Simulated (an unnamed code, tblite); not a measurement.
Cost and result up the ladder for [FeCp(CO)2(N2)]+ (C₇H₅FeN₂O₂⁺) (17 atoms). The state is a singlet with charge 1. Geometry: PBE-D4/def2-SVP.

```xyz
17

Fe   -0.0339    0.2423   -0.5147
C     0.0682   -1.6066    0.5132
C    -1.0930   -0.8869    0.9538
C    -0.6826    0.3646    1.5026
C     0.7581    0.4278    1.4111
C     1.2153   -0.7916    0.8135
H     0.0808   -2.6034    0.0545
H    -2.1330   -1.2248    0.8459
H    -1.3412    1.1340    1.9258
H     1.3957    1.2515    1.7585
H     2.2641   -1.0546    0.6200
C     1.2134   -0.0345   -1.7733
O     2.0356   -0.2198   -2.5547
C     0.0005    2.0263   -0.7184
O     0.0410    3.1707   -0.8162
N    -1.4573   -0.0121   -1.6712
N    -2.3319   -0.1828   -2.3503
```

The unnamed code on 2 threads of AMD EPYC 7R13 on a shared host and a share (18 GiB) of an NVIDIA H100 80GB HBM3; xTB runs through tblite on one thread. Times are rough, summed over both states, and most runs start from the orbitals of an earlier one. RPA@PBE/def2-TZVP serves as the yardstick here, not as an exact answer. The other state is a triplet at its own geometry.

The xTB rows come from tblite. LC-ωPBE has ω = 0.4 bohr⁻¹. Correlated methods freeze 16 core orbitals; core or outer-core shells of Fe are correlated, in sets that lack core-valence functions. Single mean-field runs in def2-TZVP are fitted with def2-universal-jkfit.

Run but left out: HF/STO-3G (triplet: ⟨S²⟩ 3.55, where a pure state has 2.00).

Correlated methods converge slowly with the basis.

xTB has no spin-polarisation term.

```csv
level,functions,wall time,triplet − singlet (eV),difference from RPA@PBE/def2-TZVP (eV),remarks
GFN2-xTB,58,–,2.12,0.99,–
GFN1-xTB,63,–,1.80,0.67,–
PBE-D4/def2-TZVP (with forces),416,6.1 s,1.68,0.55,–
PBE0-D4/def2-TZVP (with forces),416,6.9 s,0.95,-0.18,–
r2SCAN-D4/def2-TZVP,416,7.4 s,1.40,0.26,–
r2SCANh-D4/def2-TZVP,416,9.5 s,1.12,-0.02,–
PBE-QIDH/def2-TZVP,416,9.9 s,1.29,0.16,"spin-contaminated (⟨S²⟩ 2.13) (triplet), test for broken spin undecided (singlet)"
RPA@PBE/def2-TZVP,416,11 s,1.14,0.00,–
LC-ωPBE/def2-TZVP,416,11 s,1.06,-0.07,–
```
